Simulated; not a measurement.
Reactions of `OC(F)([SiH3])Cl`.

Computed with an electronic-structure code on PBE0-D4/def2-TZVP structures; ΔE is electronic, products minus reactants. CCSD(T)/CBS is the MP2 limit (def2-TZVPP, def2-QZVPP) plus CCSD(T) − MP2 in def2-TZVPP, frozen cores. This one scheme is used for every species, atoms too. For atomizations the MP2-based limit and the directly extrapolated one differ by several kJ/mol either way, and by 10 to 25 for some Ge, Se and Sn compounds, so smaller differences from it don't rank the levels. Functionals use def2-TZVPP. No spin–orbit coupling; open shells (•) take unrestricted orbitals. Spin–orbit coupling would lower the free atoms: a little for C, Cl, F, O, Si. For Ga, Se outer-core shells are correlated without core-valence functions, so the limit isn't a true one: a few kJ/mol of doubt a bond, and 10 to 20 or more in all where bonds break to atoms. Scalar relativity is left out up to krypton. One conformer a species, not always the lowest.

```json
{"reaction": "`OC(F)([SiH3])Cl` + `[OH][Ga]([OH])[F]` → `[OH][Ga]([F])[O][SiH3]` + `OC(F)Cl`", "ωB97M-V (kJ/mol)": "-119"}
{"reaction": "`OC(F)([SiH3])Cl` → `O[SiH](F)CCl`", "ωB97M-V (kJ/mol)": "-375"}
{"reaction": "`OC(F)([SiH3])Cl` + `OP[SiH3]` → `OP([SiH3])[SiH3]` + `OC(F)Cl`", "ωB97M-V (kJ/mol)": "-40"}
{"reaction": "`OC(F)([SiH3])Cl` + `[CH3][Ga]([F])[SH]` → `[CH3][Ga]([SiH3])[SH]` + `OC(F)(F)Cl`", "ωB97M-V (kJ/mol)": "95"}
{"reaction": "`OC(F)([SiH3])Cl` + H₂ → `OC([SiH3])Cl` + H–F", "ωB97M-V (kJ/mol)": "-60"}
{"reaction": "`OC(F)([SiH3])Cl` + `NC(O)(F)F` → `OC(F)(F)N[SiH3]` + `OC(F)Cl`", "ωB97M-V (kJ/mol)": "-71"}
{"reaction": "`OC(F)([SiH3])Cl` + H–F → `FC(F)([SiH3])Cl` + H₂O", "ωB97M-V (kJ/mol)": "13"}
{"reaction": "`OC(F)([SiH3])Cl` → C• + Cl• + F• + 4 H• + O• + Si•", "ωB97M-V (kJ/mol)": "3013"}
{"reaction": "`OC(F)([SiH3])Cl` → `O[SiH](Cl)CF`", "ωB97M-V (kJ/mol)": "-291"}
{"reaction": "`OC(F)([SiH3])Cl` + H₂Se → `OC(F)([SiH3])[SeH]` + HCl", "ωB97M-V (kJ/mol)": "10"}
```

(1) Give the CCSD(T)/CBS values in the same order. (Estimate.)

Largest T1 diagnostic: 0.014, for `[OH][Ga]([OH])[F]`.

Answers

(1) Computed: -122, -390, -42, 102, -75, -71, 17, 3003, -298, 4 kJ/mol.

Wall times of runs on species here (2 to 11 atoms): CCSD(T)/def2-QZVPP single point (5 runs), 0.15 to 7.5 s each on 2 threads; PBE0-D4/def2-TZVPP single point (21 runs), 0.05 to 5.5 s each on 2 to 4 threads; wB97M-V/def2-TZVPP single point (21 runs), 0.15 to 15 s each on 2 to 4 threads; MP2/def2-QZVPP single point (16 runs), 8.5 to 26 s each on 2 to 4 threads; CCSD(T)/def2-TZVPP single point (21 runs), 0.1 s to 3.1 min each on 2 to 4 threads; PBE0-D4/def2-TZVP vibrational analysis (16 runs), 0.15 s to 2.7 min each on 2 to 4 threads. They ran on various AMD EPYC, Arm Neoverse and Intel Xeon processors (where recorded). Some hosts were shared, and the program was a development build.
